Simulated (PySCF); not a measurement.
Excitation energy of Am by level of theory

Am [Rn] 5f7 7s2 (8S) → Am [Rn] 5f6 6d1 7s2 (high-spin determinant), as a difference of total energies. All numbers are calculated (PySCF 2.14, scalar relativity by spin-free X2C-1e, in ANO-RCC-VDZP). Correlated levels: valence: [Xe] 4f14 5d10 frozen. The calculations carry no spin-orbit coupling.

```json
{"method": "UHF", "excitation energy (eV)": "1.631"}
{"method": "MP2 (valence)", "excitation energy (eV)": "3.372"}
{"method": "SCS-MP2 (valence)", "excitation energy (eV)": "2.646"}
{"method": "CCSD (valence)", "excitation energy (eV)": "2.808"}
{"method": "CCSD(T) (valence)", "excitation energy (eV)": "2.838"}
```

**Question.** How much does correlation contribute at CCSD(T) (valence)?

**Answer.** 2.838 − (1.631) = 1.207 eV, measured against UHF.

A first-order spin-orbit estimate (lowest level to lowest level, LS coupling) adds -0.997 eV.

One determinant can mix LS terms or lose the atom's symmetry, so its energy needn't be that of a pure term.
